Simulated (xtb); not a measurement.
Someone meant to run GFN2-xTB in xtb 6.7.1 on ClIn, charge +1, doublet, at a GFN2-xTB geometry (such geometries of metal compounds can be far from the true shape) (a state made from the parent by changing its charge; the spin is typed, not shown lowest), atoms displaced at random by about 0.06 Å a coordinate.

xtb was given this input:
```
$ xtb mol.xyz --gfn 2 --chrg 1 --uhf 1 --opt --cycles 2 --json

# file mol.xyz
2

In    -0.00569662    -0.02805150    -0.67300619
Cl     0.11320527    -0.02634514     1.88555730
```

It wrote (shortened):

```
        18                          0.2245850               6.1113
      -------------------------------------------------------------
                  HL-Gap            0.2472144 Eh            6.7270 eV
             Fermi-level           -0.6026696 Eh          -16.3995 eV

     #   Z          covCN         q      C6AA      α(0)
     1  49 In       0.764     0.771   490.316    58.116
     2  17 Cl       0.764     0.229    92.428    14.706

 Mol. C6AA /au·bohr⁶  :        965.731277
 Mol. C8AA /au·bohr⁸  :     106445.431694
 Mol. α(0) /au        :         72.822403

Wiberg/Mayer (AO) data.
largest (>0.10) Wiberg bond orders for each atom

 ---------------------------------------------------------------------------
     #   Z sym  total        # sym  WBO       # sym  WBO       # sym  WBO
 ---------------------------------------------------------------------------
     1  49 In   0.800 --     2 Cl   0.800
     2  17 Cl   0.800 --     1 In   0.800
 ---------------------------------------------------------------------------

Topologies differ in total number of bonds
Writing topology from bond orders to xtbtopo.mol

molecular dipole:
                 x           y           z       tot (Debye)
 q only:        0.042      -0.052      -0.139
   full:        0.037      -0.052      -0.243       0.638
molecular quadrupole (traceless):
                xx          xy          yy          xz          yz          zz
 q only:       -1.982      -0.003      -1.993       0.267       0.015       3.975
  q+dip:       -3.378      -0.003      -3.398       0.455       0.026       6.775
   full:       -2.210      -0.003      -2.222       0.292       0.023       4.432

optimized geometry written to: xtbopt.xyz

           -------------------------------------------------
          | TOTAL ENERGY               -5.347112241581 Eh   |
          | GRADIENT NORM               0.000017022155 Eh/α |
          | HOMO-LUMO GAP               6.727046871564 eV   |
           -------------------------------------------------

normal termination of xtb
```

Problem. Diagnose this run.

Solution. --cycles 2 stops the optimiser early. The run doesn't converge: `*** FAILED TO CONVERGE GEOMETRY OPTIMIZATION IN 2 ITERATIONS ***`. Mend: leave the default.
```diff
-$ xtb mol.xyz --gfn 2 --chrg 1 --uhf 1 --opt --cycles 2 --json
+$ xtb mol.xyz --gfn 2 --chrg 1 --uhf 1 --opt --json
```
The mended run converges in 3 steps to -5.34711 Eh, with the same energy and geometry: here the stopped run had already reached the minimum, and only the optimiser's convergence test was still unmet.
